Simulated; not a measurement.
Computed with an electronic-structure code on PBE0-D4/def2-TZVP structures; ΔE is electronic, products minus reactants. CBS: MP2 limit from def2 TZ/QZ plus the TZ coupled-cluster correction, frozen cores. This one scheme is used for every species. Functionals use def2-TZVPP. Each species was taken in one conformer, which may not be the lowest.

Reaction (substitution at a C–Si bond): `C[SiH]1[O][AlH]1` + `[CH3][AlH][SH]` → `[CH3][AlH][S]C` + `[O]1[AlH][SiH2]1`

```csv
level,ΔE (kJ/mol),difference from CCSD(T)/CBS
LDA (SPW92),72.0,2.0
PBE-D4,68.3,-1.7
B97M-V,73.7,3.7
r2SCANh-D4,72.9,2.9
BHLYP-D4,69.4,-0.6
PBE0,71.1,1.1
RPA@PBE/def2-TZVPP,66.6,-3.4
MP2/def2-SVP,70.3,0.3
CCSD(T)/def2-SVP,67.7,-2.3
SCS-MP2/def2-QZVPP,68.4,-1.6
CCSD(T)/CBS,70.0,0
```

Largest T1 diagnostic among the species: 0.016.

Leaving LDA and LC-ωPBE aside and taking each functional with its dispersion term where it has one, the values, not all of them listed here, spread over 8.3 kJ/mol, from revPBE-D4 to B97M-V.

CCSD(T)/CBS has its own doubt, a few kJ/mol and more with outer-core shells, so smaller differences from it don't rank the levels.

Wall times of runs on species here (6 to 11 atoms): revPBE-D4/def2-TZVPP single point (4 runs), 1.4 to 2.8 s each; PBE0-D4/def2-TZVP vibrational analysis (4 runs), 44 s to 4.1 min each. They ran on 2 threads of Arm Neoverse V1 (where recorded). Some hosts were shared, and the program was a development build.
